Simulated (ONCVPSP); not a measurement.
**What one change does to a pseudopotential (curium (Cm), ONCV)**

- Element: curium
- Generator: ONCVPSP 4.0.1
- Type: optimised norm-conserving Vanderbilt (ONCV)
- Functional: LDA (Perdew-Wang 92)
- Relativity: scalar-relativistic
- Frozen core: [Xe] 4f14 5d10
- Valence charge: 18
- Reference configuration: 5f7 6s2 6p6 6d1 7s1 (charge +1)
- Partial waves: 6s+7s: rc 2.55 bohr, ncon 4, nbas 8, qcut 5.9 1/bohr, 2 projectors; 6p: rc 2.80 bohr, ncon 4, nbas 7, qcut 3.9 1/bohr, 2 projectors, debl 1.6 Ha; 6d: rc 2.95 bohr, ncon 4, nbas 8, qcut 4.2 1/bohr, 2 projectors, debl 3.5 Ha; 5f: rc 1.30 bohr, ncon 3, nbas 7, qcut 11.9 1/bohr, 2 projectors, debl 2.8 Ha
- Local potential: polynomial inside 1.00 bohr (lpopt 4, dvloc0 4 Ha)
- Core correction: none

In the p channel the program set the typed energies aside and used -1.198, 0.050 Ha.

Change: local potential polynomial inside 1.15 bohr (lpopt 5, dvloc0 6 Ha).

Cutoffs: the cutoffs (Ha) at which the residual kinetic energy of the hardest occupied pseudo-wave falls to 1 and 0.1 mHa per electron; they do not see the model core or the augmentation charge, which bear on the density cutoff. Errors are all-electron minus pseudo energies relative to the spin-unpolarised reference configuration.

Task: What does the change do?

Result: The potential gets neither clearly harder nor softer (57 Ha and 63 Ha → 57 Ha and 63 Ha); both files keep a bound ghost (s); the errors of the 4 common tests hardly move; the range in which the d phases agree widens (upper end 1.2 → 4.4).

```tsv
quantity	base	changed
cutoff, loose	57 Ha	57 Ha
cutoff, tight	63 Ha	63 Ha
bound ghosts	s	s
GHOST(+) flags under 300 eV	p at 20.5 eV, d at 134.8 eV	p at 33.6 eV, d at 146.7 eV
error for 5f7 6s2 6p6 6d1 7s2, meV [ΔE -7.38 eV]	+4.0	+4.0
error for 5f7 6s2 6p6 6d1 7s0, meV [ΔE 13.14 eV]	-7.6	-7.6
error for 5f7 6s2 6p6 6d0 7s0, meV [ΔE 32.13 eV]	-17	-17
error for 5f7 6s2 6p6 6d0 7s2, meV [ΔE -1.96 eV]	-6.1	-6.4
s: phases at 2.59 bohr within 0.05 rad from the reference energy up to (Ha; the scan ends near 5)	3.3	3.3
p: phases at 2.84 bohr within 0.05 rad from the reference energy up to (Ha; the scan ends near 5)	0.7	1.2
d: phases at 3.00 bohr within 0.05 rad from the reference energy up to (Ha; the scan ends near 5)	1.2	4.4
f: phases at 1.32 bohr within 0.05 rad from the reference energy up to (Ha; the scan ends near 5)	to the end of the scan	to the end of the scan
```

 A true bound ghost makes a file unfit for plane-wave use even where its test errors are small: the radial tests pick states by their node count and pass the ghost by.

Run times: two timed runs behind this took 6.3 s of wall time each, on one thread (processor not recorded).
